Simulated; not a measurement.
An input meant for Ru(C5H4COMe)2 (C14H14O2Ru) (charge 0, singlet; atoms displaced at random, 0.08 Å in each coordinate; with a point charge).

```yaml
crystal:
  periodic: [false, false, false]
  atoms:
    - {symbol: Ru, position_ang: [-0.111692, 0.053054, 0.005433]}
    - {symbol: C, position_ang: [-0.373815, -0.563653, 1.062858]}
    - {symbol: C, position_ang: [-0.902376, -1.539987, 1.238209]}
    - {symbol: C, position_ang: [-0.332969, -2.162302, 1.162770]}
    - {symbol: O, position_ang: [-1.573541, -1.301250, 1.104585]}
    - {symbol: C, position_ang: [-0.663517, 0.196579, 1.057503]}
    - {symbol: C, position_ang: [-0.180067, 0.777323, 1.308409]}
    - {symbol: C, position_ang: [0.817354, 0.466005, 1.102870]}
    - {symbol: C, position_ang: [0.577875, -0.489246, 1.247633]}
    - {symbol: H, position_ang: [-0.776572, -2.611117, 1.142503]}
    - {symbol: H, position_ang: [0.053418, -2.292683, 0.627532]}
    - {symbol: H, position_ang: [0.069053, -2.129768, 1.900775]}
    - {symbol: H, position_ang: [-1.563681, 0.321212, 1.217010]}
    - {symbol: H, position_ang: [-0.151983, 1.455338, 1.250205]}
    - {symbol: H, position_ang: [1.287614, 0.789640, 1.209714]}
    - {symbol: H, position_ang: [0.977818, -1.185889, 1.131438]}
    - {symbol: C, position_ang: [-0.030708, 0.778233, -1.112002]}
    - {symbol: C, position_ang: [-0.123481, 1.662969, -1.106190]}
    - {symbol: C, position_ang: [0.860945, 1.984028, -1.237965]}
    - {symbol: O, position_ang: [-0.902317, 1.906506, -1.241586]}
    - {symbol: C, position_ang: [-0.865274, 0.094017, -1.106179]}
    - {symbol: C, position_ang: [-0.447756, -0.860211, -1.022799]}
    - {symbol: C, position_ang: [0.401251, -0.755506, -0.993765]}
    - {symbol: C, position_ang: [0.811289, 0.117749, -1.246263]}
    - {symbol: H, position_ang: [0.717193, 3.134430, -1.045990]}
    - {symbol: H, position_ang: [1.137868, 1.831685, -0.642699]}
    - {symbol: H, position_ang: [1.054587, 1.950366, -1.604105]}
    - {symbol: H, position_ang: [-1.595446, 0.392794, -1.016535]}
    - {symbol: H, position_ang: [-0.985763, -1.351795, -1.161248]}
    - {symbol: H, position_ang: [0.954257, -1.408268, -1.270285]}
    - {symbol: H, position_ang: [1.450287, 0.392092, -1.366245]}
basis:
  gaussian: {orbitals: def2-SVPD, fitting: {mean_field: def2-universal-jkfit}, point_charges: [{charge: 0.50, position_ang: [4.999, -0.109, 0.351]}]}
hamiltonian: {xc: {name: PBE}, dispersion: d3bjatm}
scf: {lower_state_search: full}
output: {forces: true}
```

```sh
$ dft run in.yaml --threads 2 --pin off --events-out ev --progress --plain --max-ram 22528MiB --backend cuda --devices 0, --max-vram 18GiB
```

Output, abridged:

```
Functional definition: PBE
  name "PBE"
  cite "Perdew, Burke & Ernzerhof, Phys. Rev. Lett. 77, 3865 (1996) doi:10.1103/PhysRevLett.77.3865"
  parent pbe
  parameter kappa = 0.804
  parameter beta = 0.06672455060314922
  exchange = pbe_x(kappa = kappa, mu = beta*pi^2/3)
  correlation = pbe_c(beta = beta)
1711 factors; integrals over basis functions are off by at most 1.6e-1 eV
mean field evaluation 1: about -20682.0389 eV, gradient 3.5e2 eV
mean field evaluation 2: about -20682.0410 eV, gradient 3.5e2 eV
mean field evaluation 4: about -20808.5255 eV, gradient 2.2e2 eV
mean field evaluation 8: about -20884.2808 eV, gradient 3.2e1 eV
mean field evaluation 16: about -20886.3719 eV, gradient 4.3e-1 eV
mean field evaluation 32: about -20883.6912 eV, gradient 3.0e1 eV
mean field evaluation 64: about -20886.1535 eV, gradient 2.4e0 eV
mean field evaluation 96: about -20579.3631 eV, gradient 3.6e2 eV
mean field evaluation 128: about -20886.3463 eV, gradient 2.4e0 eV
mean field -20886.36703522 eV, -767.5598312561 hartree, gradient 2.4e-5 eV, S^2 0.000000; 9 other end points of the search recorded, 2 dependent functions left out
the calculation of the forces begins
reference -20886.36708771 eV, -767.5598331853 hartree; 65, 65 occupied and 405, 405 virtual orbitals, 1711 factors
Total energy: -20888.25451308 eV, -767.6291947884 hartree
Atom 0 at    -0.111692     0.053054     0.005433 Å, force    61.577169    25.878382   -38.085305 eV/Å
Atom 1 at    -0.373815    -0.563653     1.062858 Å, force     0.808507  -151.243362    54.378768 eV/Å
Atom 2 at    -0.902376    -1.539987     1.238209 Å, force   134.556824    -0.997504    54.355029 eV/Å
Atom 3 at    -0.332969    -2.162302     1.162770 Å, force    94.064787   -54.812314    22.730912 eV/Å
Atom 4 at    -1.573541    -1.301250     1.104585 Å, force  -264.419039    67.961891   -42.817945 eV/Å
Atom 5 at    -0.663517     0.196579     1.057503 Å, force  -204.813001    31.816812    38.833037 eV/Å
Atom 6 at    -0.180067     0.777323     1.308409 Å, force    67.754067   117.450109    82.885515 eV/Å
Atom 7 at     0.817354     0.466005     1.102870 Å, force    -7.749814    -2.444050    -3.424738 eV/Å
Atom 8 at     0.577875    -0.489246     1.247633 Å, force    59.944826   -47.894756    40.017970 eV/Å
Atom 9 at    -0.776572    -2.611117     1.142503 Å, force   -45.140352   -55.374459    -1.551423 eV/Å
Atom 10 at     0.053418    -2.292683     0.627532 Å, force    31.550087   -10.396384   -42.154084 eV/Å
Atom 11 at     0.069053    -2.129768     1.900775 Å, force     9.853989    -2.046946    15.068513 eV/Å
Atom 12 at    -1.563681     0.321212     1.217010 Å, force   -11.344210     1.881835     1.996256 eV/Å
Atom 13 at    -0.151983     1.455338     1.250205 Å, force    -1.662942    53.026258    -1.713490 eV/Å
Atom 14 at     1.287614     0.789640     1.209714 Å, force    79.254475    54.044055    16.572527 eV/Å
Atom 15 at     0.977818    -1.185889     1.131438 Å, force    13.777136   -17.071864    -1.874222 eV/Å
Atom 16 at    -0.030708     0.778233    -1.112002 Å, force    13.766266   -45.083648   -47.926390 eV/Å
Atom 17 at    -0.123481     1.662969    -1.106190 Å, force    73.273169    48.061581    19.226473 eV/Å
Atom 18 at     0.860945     1.984028    -1.237965 Å, force  -106.831342    65.285620   196.795661 eV/Å
Atom 19 at    -0.902317     1.906506    -1.241586 Å, force  -138.975788    62.529284   -22.351547 eV/Å
Atom 20 at    -0.865274     0.094017    -1.106179 Å, force   -60.198031     9.248166   -53.231799 eV/Å
Atom 21 at    -0.447756    -0.860211    -1.022799 Å, force   -98.995661   -54.219576   -26.879816 eV/Å
Atom 22 at     0.401251    -0.755506    -0.993765 Å, force   116.120854   -62.363088   -16.828000 eV/Å
Atom 23 at     0.811289     0.117749    -1.246263 Å, force    26.046211    13.983452   -28.375734 eV/Å
Atom 24 at     0.717193     3.134430    -1.045990 Å, force     1.384674     0.268272    -0.781704 eV/Å
Atom 25 at     1.137868     1.831685    -0.642699 Å, force    25.404806   -10.961663    45.753312 eV/Å
Atom 26 at     1.054587     1.950366    -1.604105 Å, force   130.882326   -22.822367  -245.779502 eV/Å
Atom 27 at    -1.595446     0.392794    -1.016535 Å, force   -24.203017     7.465461     0.133066 eV/Å
Atom 28 at    -0.985763    -1.351795    -1.161248 Å, force   -24.318913   -26.006338    -5.934022 eV/Å
Atom 29 at     0.954257    -1.408268    -1.270285 Å, force     7.945580    -9.998981    -1.317077 eV/Å
Atom 30 at     1.450287     0.392092    -1.366245 Å, force    40.864452    14.833914    -7.730126 eV/Å
Dipole moment:    -0.118617    -0.655665     0.224282 e Å
```

In this input the geometry is squeezed to about two thirds of its size. The calculation finished and met its thresholds. The result belongs to that input, not to the species as meant.

In the def2 sets Ru takes a core potential; there is no spin–orbit coupling.

Time and hardware: the run behind this (31 atoms in its input) took 19 s (wall time) on one NVIDIA H100 GPU, with 2 threads of AMD EPYC 7R13. The host and GPU were shared, and the program was a development build.
